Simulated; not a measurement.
Steps of a relaxation of C$_{4}$H$_{11}$NSi (`C=CCN(C)[SiH3]`) with RKS PBE0-D4/def2-TZVP.

```sh
$ dft run in.yaml --threads 4 --pin off --events-out ev --progress --plain --max-ram 11315MiB
```

```yaml
crystal:
  periodic: [false, false, false]
  atoms:
    - {symbol: C, position_ang: [-0.646095, -0.718977, -2.648678]}
    - {symbol: C, position_ang: [-0.451819, 0.201741, -1.689565]}
    - {symbol: C, position_ang: [0.626136, 0.136268, -0.635467]}
    - {symbol: N, position_ang: [0.084884, 0.200228, 0.719295]}
    - {symbol: C, position_ang: [-0.701930, -0.956929, 1.114759]}
    - {symbol: Si, position_ang: [0.813400, 1.230144, 1.933678]}
    - {symbol: H, position_ang: [-0.003479, -1.614135, -2.721280]}
    - {symbol: H, position_ang: [-1.443692, -0.613673, -3.401022]}
    - {symbol: H, position_ang: [-1.117750, 1.082822, -1.623659]}
    - {symbol: H, position_ang: [1.313700, 1.000797, -0.775820]}
    - {symbol: H, position_ang: [1.244002, -0.784450, -0.793770]}
    - {symbol: H, position_ang: [-0.096103, -1.895078, 1.184769]}
    - {symbol: H, position_ang: [-1.171392, -0.784881, 2.104640]}
    - {symbol: H, position_ang: [-1.518905, -1.149686, 0.385100]}
    - {symbol: H, position_ang: [2.043951, 0.669129, 2.621149]}
    - {symbol: H, position_ang: [1.218247, 2.513252, 1.260041]}
    - {symbol: H, position_ang: [-0.212152, 1.483128, 3.005731]}
basis:
  gaussian: {orbitals: def2-TZVP}
hamiltonian: {xc: pbe0, dispersion: d4}
relax: {f_tol: 0.005, max_steps: 150}
```

Positions (Å) and forces (eV/Å) along the path, 7 of 8 steps:

```xyz
17
step=1 energy=-13686.6128 eV
C    -0.646   -0.719   -2.649    0.117    0.338    0.384
C    -0.452    0.202   -1.690   -0.287   -0.295   -0.441
C     0.626    0.136   -0.635    0.292   -0.041   -0.056
N     0.085    0.200    0.719    0.247    0.184    0.284
C    -0.702   -0.957    1.115   -0.153   -0.258    0.043
Si    0.813    1.230    1.934   -0.199   -0.263   -0.319
H    -0.003   -1.614   -2.721   -0.350    0.504    0.054
H    -1.444   -0.614   -3.401    0.436   -0.043    0.420
H    -1.118    1.083   -1.624    0.353   -0.488   -0.064
H     1.314    1.001   -0.776   -0.351   -0.403    0.074
H     1.244   -0.784   -0.794   -0.342    0.439    0.096
H    -0.096   -1.895    1.185   -0.257    0.495   -0.042
H    -1.171   -0.785    2.105    0.248   -0.048   -0.480
H    -1.519   -1.150    0.385    0.412    0.136    0.349
H     2.044    0.669    2.621   -0.290    0.099   -0.189
H     1.218    2.513    1.260   -0.089   -0.288    0.130
H    -0.212    1.483    3.006    0.211   -0.068   -0.244
17
step=2 energy=-13686.6909 eV
C    -0.639   -0.711   -2.623    0.021    0.035    0.037
C    -0.452    0.201   -1.676   -0.024   -0.001   -0.096
C     0.622    0.136   -0.630    0.043   -0.002   -0.004
N     0.077    0.205    0.714    0.190    0.162    0.223
C    -0.697   -0.952    1.109   -0.055   -0.083    0.011
Si    0.804    1.222    1.917   -0.168   -0.212   -0.264
H    -0.004   -1.596   -2.688   -0.098    0.129    0.010
H    -1.422   -0.606   -3.372    0.108   -0.025    0.113
H    -1.105    1.076   -1.622    0.099   -0.140    0.001
H     1.304    0.990   -0.770   -0.103   -0.126    0.014
H     1.226   -0.779   -0.781   -0.103    0.139    0.030
H    -0.087   -1.873    1.172   -0.082    0.151   -0.015
H    -1.154   -0.783    2.091    0.065   -0.023   -0.138
H    -1.507   -1.141    0.390    0.117    0.029    0.108
H     2.021    0.652    2.585   -0.063    0.028   -0.034
H     1.208    2.489    1.246   -0.014   -0.057    0.045
H    -0.213    1.468    2.978    0.063   -0.004   -0.042
17
step=4 energy=-13686.6985 eV
C    -0.632   -0.708   -2.617   -0.041   -0.032    0.026
C    -0.444    0.207   -1.679   -0.041   -0.026    0.056
C     0.621    0.141   -0.628    0.024    0.021   -0.028
N     0.075    0.209    0.713    0.037    0.041    0.038
C    -0.696   -0.948    1.104   -0.012   -0.008   -0.005
Si    0.798    1.214    1.908   -0.042   -0.034   -0.062
H    -0.003   -1.591   -2.677    0.019   -0.005   -0.011
H    -1.425   -0.618   -3.351    0.022    0.018   -0.029
H    -1.102    1.071   -1.620    0.003    0.025   -0.012
H     1.302    0.988   -0.766    0.017    0.013    0.006
H     1.218   -0.773   -0.775    0.008   -0.011    0.003
H    -0.087   -1.862    1.161    0.010   -0.007   -0.002
H    -1.149   -0.784    2.084   -0.005    0.000    0.012
H    -1.505   -1.135    0.391   -0.010    0.000   -0.007
H     2.011    0.644    2.573    0.013   -0.010    0.004
H     1.206    2.481    1.247    0.005    0.012    0.001
H    -0.208    1.463    2.973   -0.006    0.004    0.011
17
step=5 energy=-13686.6976 eV rejected
C    -0.642   -0.717   -2.608    0.064    0.069   -0.117
C    -0.453    0.200   -1.671    0.032    0.032   -0.012
C     0.617    0.141   -0.627   -0.053   -0.037    0.011
N     0.075    0.210    0.715   -0.006   -0.009    0.000
C    -0.695   -0.948    1.107    0.002    0.010   -0.003
Si    0.797    1.214    1.906    0.009    0.020    0.033
H    -0.003   -1.592   -2.675   -0.010   -0.044    0.028
H    -1.404   -0.605   -3.371   -0.039   -0.036    0.050
H    -1.099    1.074   -1.626   -0.025    0.009    0.007
H     1.296    0.988   -0.769    0.007    0.024   -0.011
H     1.215   -0.771   -0.773    0.022   -0.027   -0.004
H    -0.084   -1.861    1.159    0.016   -0.025    0.001
H    -1.143   -0.787    2.089   -0.009    0.003    0.026
H    -1.507   -1.134    0.397   -0.019    0.000   -0.020
H     2.011    0.642    2.568    0.017   -0.007    0.007
H     1.205    2.481    1.246    0.003    0.013   -0.009
H    -0.206    1.464    2.973   -0.011    0.004    0.012
17
step=6 energy=-13686.6993 eV
C    -0.635   -0.712   -2.614   -0.009   -0.002    0.000
C    -0.448    0.204   -1.675    0.005    0.009   -0.006
C     0.619    0.142   -0.628   -0.006   -0.008   -0.003
N     0.076    0.210    0.714    0.007    0.004    0.009
C    -0.696   -0.948    1.105   -0.006   -0.003   -0.002
Si    0.797    1.214    1.908   -0.005   -0.002   -0.004
H    -0.006   -1.595   -2.672    0.003    0.002   -0.001
H    -1.416   -0.614   -3.360    0.005   -0.002    0.005
H    -1.099    1.075   -1.625    0.001   -0.003   -0.001
H     1.299    0.990   -0.768   -0.001    0.002   -0.001
H     1.218   -0.771   -0.774    0.001   -0.001    0.000
H    -0.085   -1.863    1.157    0.001    0.000   -0.001
H    -1.145   -0.787    2.087    0.002   -0.001    0.001
H    -1.507   -1.133    0.393    0.000    0.003    0.000
H     2.011    0.642    2.570    0.002   -0.001    0.001
H     1.205    2.482    1.248    0.000    0.002    0.000
H    -0.208    1.464    2.974    0.000    0.001    0.002
17
step=7 energy=-13686.6994 eV
C    -0.636   -0.716   -2.611   -0.008   -0.006   -0.004
C    -0.447    0.204   -1.676   -0.001    0.011   -0.005
C     0.621    0.144   -0.629   -0.007    0.003    0.002
N     0.077    0.211    0.714   -0.002   -0.007    0.009
C    -0.697   -0.946    1.102    0.003    0.004   -0.007
Si    0.798    1.213    1.909   -0.009   -0.001   -0.004
H    -0.007   -1.600   -2.666    0.004    0.002   -0.001
H    -1.417   -0.620   -3.356    0.005   -0.002    0.005
H    -1.098    1.075   -1.629    0.001   -0.001    0.001
H     1.298    0.995   -0.769    0.003   -0.001    0.001
H     1.222   -0.767   -0.775    0.003   -0.004    0.000
H    -0.090   -1.863    1.148    0.006   -0.004   -0.002
H    -1.143   -0.788    2.086   -0.002    0.004    0.012
H    -1.511   -1.125    0.392   -0.004    0.001   -0.006
H     2.014    0.641    2.570    0.003   -0.001   -0.001
H     1.203    2.484    1.253    0.002    0.002    0.001
H    -0.206    1.458    2.978    0.002    0.000   -0.002
17
step=8 energy=-13686.6994 eV
C    -0.636   -0.717   -2.610    0.002    0.001   -0.005
C    -0.447    0.204   -1.677   -0.004    0.001    0.000
C     0.620    0.144   -0.629    0.002    0.004    0.001
N     0.077    0.212    0.714   -0.004   -0.005    0.001
C    -0.698   -0.946    1.101    0.000    0.003   -0.003
Si    0.798    1.213    1.909    0.000    0.002   -0.002
H    -0.005   -1.599   -2.666   -0.001   -0.001    0.003
H    -1.417   -0.622   -3.356    0.001   -0.001    0.000
H    -1.098    1.075   -1.630    0.000   -0.001    0.002
H     1.298    0.995   -0.769    0.002   -0.001    0.001
H     1.222   -0.767   -0.774    0.001   -0.001    0.000
H    -0.090   -1.863    1.146    0.002   -0.001   -0.001
H    -1.142   -0.789    2.086    0.000    0.001    0.003
H    -1.512   -1.124    0.392   -0.001    0.000   -0.001
H     2.014    0.641    2.568    0.000   -0.001    0.001
H     1.204    2.484    1.254    0.000    0.001    0.000
H    -0.206    1.457    2.978    0.002   -0.001   -0.001
```

Run time 61 s (4 threads of an Arm Neoverse V1 on a shared host); peak host memory 0.85 GiB.
